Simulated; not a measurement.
All-electron atom: Rf16+ in [Rn] 7s2 (not the ground configuration).

All-electron calculation, Dirac Kohn-Sham, PBE, spin-unpolarised, spherical densities, finite nucleus; Fermi nuclear charge, rms radius 5.95 fm (estimated from 0.836 A^(1/3) + 0.57 fm). Program: a radial shooting solver on a logarithmic mesh with Libxc functionals.

Energy parts (eV):
part                       energy
total                 -1050787.49
kinetic                1395463.62
electron-nucleus      -2778997.17
Hartree                 348734.12
exchange-correlation    -15988.06

Orbitals (lengths in bohr, moments of r in powers of bohr; r(90%) holds 90 % of the orbital's charge):
| orbital | occ. | eigenvalue (eV) | r(90%) | <r^2> | <r^4> |
|---|---|---|---|---|---|
| 1s1/2 | 2 | -157515.2 | 0.0212 | 0.0001814 | 9.895e-08 |
| 2s1/2 | 2 | -31228.04 | 0.0741 | 0.002613 | 0.00001251 |
| 2p1/2 | 2 | -30316.50 | 0.0632 | 0.001736 | 6.798e-06 |
| 2p3/2 | 4 | -23127.62 | 0.0792 | 0.002889 | 0.00001647 |
| 3s1/2 | 2 | -8485.281 | 0.180 | 0.01705 | 0.0004449 |
| 3p1/2 | 2 | -8053.353 | 0.172 | 0.01506 | 0.0003663 |
| 3p3/2 | 4 | -6344.374 | 0.202 | 0.02104 | 0.0006939 |
| 3d3/2 | 4 | -5667.517 | 0.179 | 0.01554 | 0.0004251 |
| 3d5/2 | 6 | -5350.258 | 0.187 | 0.01709 | 0.0005044 |
| 4s1/2 | 2 | -2602.681 | 0.374 | 0.07702 | 0.008480 |
| 4p1/2 | 2 | -2397.995 | 0.373 | 0.07544 | 0.008325 |
| 4p3/2 | 4 | -1923.554 | 0.428 | 0.1002 | 0.01452 |
| 4d3/2 | 4 | -1602.461 | 0.427 | 0.09643 | 0.01415 |
| 4d5/2 | 6 | -1520.162 | 0.443 | 0.1037 | 0.01630 |
| 4f5/2 | 6 | -1098.796 | 0.429 | 0.09119 | 0.01415 |
| 4f7/2 | 8 | -1075.239 | 0.436 | 0.09444 | 0.01511 |
| 5s1/2 | 2 | -906.0650 | 0.726 | 0.2987 | 0.1229 |
| 5p1/2 | 2 | -817.6008 | 0.746 | 0.3122 | 0.1360 |
| 5p3/2 | 4 | -682.3456 | 0.845 | 0.4027 | 0.2248 |
| 5d3/2 | 4 | -549.7278 | 0.903 | 0.4507 | 0.2892 |
| 5d5/2 | 6 | -528.1501 | 0.931 | 0.4799 | 0.3272 |
| 6s1/2 | 2 | -390.4889 | 1.33 | 1.029 | 1.419 |
| 6p1/2 | 2 | -354.2846 | 1.39 | 1.120 | 1.692 |
| 6p3/2 | 4 | -311.8710 | 1.55 | 1.395 | 2.611 |
| 6d3/2 | 0 | -258.8318 | 1.71 | 1.680 | 3.826 |
| 6d5/2 | 0 | -252.1623 | 1.76 | 1.766 | 4.222 |
| 7s1/2 | 2 | -213.4819 | 2.23 | 2.942 | 11.35 |
| 7p1/2 | 0 | -197.1287 | 2.34 | 3.232 | 13.74 |
| 7p3/2 | 0 | -179.7733 | 2.55 | 3.852 | 19.43 |

The highest occupied level is 7s1/2 at -213.48 eV. The configuration is held as typed, so some empty levels lie below it. The electron density at the nucleus is 1.72e+07 e/bohr^3. The density falls to 0.001 e/bohr^3 at r = 2.77 bohr. Summed over all electrons, <r^2> = 26.63 bohr^2, which gives a Langevin (diamagnetic) susceptibility term of -21.1 x 10^-6 cm^3/mol.

Timing: the run behind this needed 0.2 s of wall time on one thread (processor not recorded).
